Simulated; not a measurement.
Program: an electronic-structure code. Geometries: PBE0-D4/def2-TZVP. ΔE: electronic, gas phase. CBS: MP2 limit from def2 TZ/QZ plus the TZ coupled-cluster correction, frozen cores. This one scheme is used for every species, atoms too. DFT in def2-TZVPP. Open shells (•) are unrestricted, without spin–orbit coupling. Spin–orbit coupling would lower the free atoms: a little for B, C, O, S. One conformer a species, not always the lowest.

`COB(N)S` → B• + C• + 6 H• + N• + O• + S•  (atomization)

| species | BLYP-D4 energy (Eh) |
| --- | --- |
| `COB(N)S` | -594.89006 |
| B• | -24.65148 |
| C• | -37.84656 |
| H• | -0.49755 |
| N• | -54.58940 |
| O• | -75.08514 |
| S• | -398.11619 |

Problem. Work out ΔE.

Solution. ΔE = 6 × (-0.49755) + (-24.65148) + (-37.84656) + (-54.58940) + (-75.08514) + (-398.11619) − (-594.89006) = 1.61599 Eh = +4242.8 kJ/mol. CCSD(T)/CBS gives +4222.3 kJ/mol.

Problem. What do rigid-rotor, harmonic-oscillator terms from PBE0-D4/def2-TZVP frequencies (298.15 K, 1 bar) make of the CCSD(T)/CBS value? (Best estimate.)

Solution. The calculation gave: ΔZPE = -219.8 kJ/mol, ΔH = +4049.2 kJ/mol, ΔS = 1139 J/(mol·K), ΔG = +3709.8 kJ/mol. Open shells count their whole term as degenerate.

Largest T1 diagnostic among the species: 0.014.

At CCSD(T), def2-SVP lies −231.9 kJ/mol from the extrapolated value and def2-TZVPP −116.5 kJ/mol: correlation converges slowly with the basis, and small sets miss more of it in the bonded molecule than in its fragments. In def2-TZVPP, CCSD(T) changes the Hartree–Fock value by +1065.9 kJ/mol (the triples alone add +65.3 kJ/mol) and MP2 changes it by +1145.2 kJ/mol; breaking electron pairs costs correlation energy, which Hartree–Fock lacks. From BLYP to BHLYP (50 % exact exchange), in def2-TZVPP and without D4, ΔE moves by −113.5 kJ/mol: exact exchange takes away binding that semilocal exchange gives to molecules.

For atomizations the MP2-based limit and the directly extrapolated one differ by several kJ/mol either way, and by 10 to 25 for some Ge, Se and Sn compounds, so smaller differences from it don't rank the levels.

Wall times of runs on species here (11 atoms): BLYP-D4/def2-TZVPP single point, 2.2 s; PBE0-D4/def2-TZVPP single point, 2.9 s; CCSD(T)/def2-SVP single point, 4.8 s; PBE0-D4/def2-TZVP relaxation, 54 s; PBE0-D4/def2-TZVP vibrational analysis, 2.3 min; CCSD(T)/def2-TZVPP single point, 2.5 min. They ran on 4 threads of Arm Neoverse V1. The hosts were shared with other jobs. The program was a development build.
